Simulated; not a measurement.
Coulomb parameter of the 5f shell of the uranium ion U3+ in the model configuration [Rn] 5f1 6d2, as a second difference U = [E(n + 0.25) + E(n - 0.25) - 2 E(n)] / (0.25)^2 with all orbitals relaxed. "Bare": the charge of the atom changes with n. "Screened": the 6d shell takes up the change at fixed total charge, which measures U(5f,5f) + U(6d,6d) - 2 U(5f,6d). Method: scalar-relativistic Kohn-Sham, PBE, spin-unpolarised, spherical densities, point nucleus; computed with a radial shooting solver on a logarithmic mesh with Libxc functionals.

| case | configuration | E - E(n) (eV) |
|---|---|---|
| start | [Rn] 5f1 6d2 | 0.000 |
| bare +0.25 | [Rn] 5f1.25 6d2 | -7.824 |
| bare -0.25 | [Rn] 5f0.75 6d2 | 8.707 |
| screened +0.25 | [Rn] 5f1.25 6d1.75 | -1.915 |
| screened -0.25 | [Rn] 5f0.75 6d2.25 | 2.067 |

U(bare) = 14.127 eV, U(screened by 6d) = 2.429 eV, against the Slater integral F0(5f,5f) = 18.974 eV with frozen orbitals.

Time and hardware: 5 timed runs behind this needed 0.19 s of wall time each, on one thread of Arm Neoverse V2. The hosts were shared with other jobs.
